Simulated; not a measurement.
The protactinium ion Pa4+, 87 electrons, occupied as [Rn] 5f0.75 6d0.25 (fractional occupations, a model configuration).

Method: Dirac Kohn-Sham, Wu-Cohen GGA, spin-unpolarised, spherical densities, point nucleus; open shells are shared between the two j in proportion to 2j + 1; computed with a radial shooting solver on a logarithmic mesh with Libxc functionals.

Energy parts (eV):
total: -742812.92
kinetic: 906255.72
electron-nucleus: -1910600.83
Hartree: 274219.05
exchange-correlation: -12686.87

Orbitals (lengths in bohr, moments of r in powers of bohr; <r^-3> diverges for s and p1/2; r(90%) holds 90 % of the orbital's charge):
orbital      occ.  eigenvalue (eV)  <r^-3>  r(90%)  small-component weight
1s1/2           2        -112824.3       -  0.0256                1.24e-01
2s1/2           2        -21014.22       -  0.0908                2.92e-02
2p1/2           2        -20254.50       -  0.0788                2.94e-02
2p3/2           4        -16626.74   33960  0.0922                2.49e-02
3s1/2           2        -5313.283       -   0.221                1.00e-02
3p1/2           2        -4968.845       -   0.213                9.97e-03
3p3/2           4        -4135.433    8381   0.238                8.66e-03
3d3/2           4        -3589.031    1489   0.213                8.56e-03
3d5/2           6        -3419.073    1153   0.220                8.23e-03
4s1/2           2        -1372.747       -   0.467                3.62e-03
4p1/2           2        -1218.272       -   0.470                3.51e-03
4p3/2           4        -1002.166    2196   0.521                3.01e-03
4d3/2           4        -755.8608   364.9   0.531                2.80e-03
4d5/2           6        -716.0258   275.1   0.546                2.68e-03
4f5/2           6        -392.6659   67.27   0.559                2.34e-03
4f7/2           8        -382.3957   63.04   0.567                2.29e-03
5s1/2           2        -332.6785       -   0.963                1.15e-03
5p1/2           2        -273.2883       -    1.01                1.05e-03
5p3/2           4        -222.7678   511.8    1.12                8.86e-04
5d3/2           4        -135.8873   69.90    1.29                6.99e-04
5d5/2           6        -128.3850   52.06    1.33                6.62e-04
5f5/2    0.321429         -39.1849   5.987    2.13                3.12e-04
5f7/2    0.428571         -38.3160   5.525    2.18                3.01e-04
6s1/2           2         -81.9314       -    2.08                2.93e-04
6p1/2           2         -64.1690       -    2.31                2.42e-04
6p3/2           4         -54.8836   92.97    2.57                1.97e-04
6d3/2         0.1         -33.0482   9.439    3.37                1.21e-04
6d5/2        0.15         -32.0364   7.078    3.46                1.15e-04

The highest occupied level is 6d5/2 at -32.036 eV. The density falls to 0.001 e/bohr^3 at r = 3.53 bohr.

Timing: the calculation behind this needed 0.19 s (wall time) on one thread (processor not recorded).
